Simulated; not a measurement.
Program: an electronic-structure code. Geometries: PBE0-D4/def2-TZVP. ΔE: electronic, gas phase. CBS: MP2 limit from def2 TZ/QZ plus the TZ coupled-cluster correction, frozen cores. Functionals use def2-TZVPP. B3LYP here is the variant with VWN-RPA as its local correlation; programs differ in this. For Ge outer-core shells are correlated without core-valence functions, which leaves a few kJ/mol of doubt a bond. Scalar relativity is left out up to krypton.

Reaction (formal exchange of groups at a Ge–C bond): `C/C(F)=[CH]/[GeH3]` + `C1[SiH2]S1` → `[GeH3][SiH]1CS1` + `C=C(C)F`

Q: Is it downhill or uphill in electronic energy at CCSD(T)/CBS, and by how much? (Estimate.)

A: the program gave: Downhill: ΔE = -7.3 kcal/mol.

Q: What do these levels give: r2SCAN-D4, PBE0-D4, B3LYP-D4, ωB97X-V, ωB97M-V, B2PLYP, SCS-MP2/def2-TZVPP, HF/def2-QZVPP, MP2/def2-QZVPP, SCS-MP2/def2-QZVPP, MP2/CBS(def2), CCSD/CBS(def2)? (Estimate.)

A: Computed: r2SCAN-D4 -8.3, PBE0-D4 -9.2, B3LYP-D4 -8.2, ωB97X-V -6.8, ωB97M-V -6.8, B2PLYP -7.0, SCS-MP2/def2-TZVPP -5.3, HF/def2-QZVPP -5.5, MP2/def2-QZVPP -6.2, SCS-MP2/def2-QZVPP -5.7, MP2/CBS(def2) -6.6, CCSD/CBS(def2) -7.2 kcal/mol.

Largest T1 diagnostic among the species: 0.013.

Wall-clock times of runs on species here (7 to 12 atoms): PBE0-D4/def2-TZVPP single point (4 runs), 1.4 to 4.5 s each; CCSD(T)/def2-TZVPP single point (4 runs), 29 s to 6.5 min each. They ran on 2 to 4 threads of AMD EPYC 7R43 or Arm Neoverse V1. The hosts were shared, and the program was a development build.
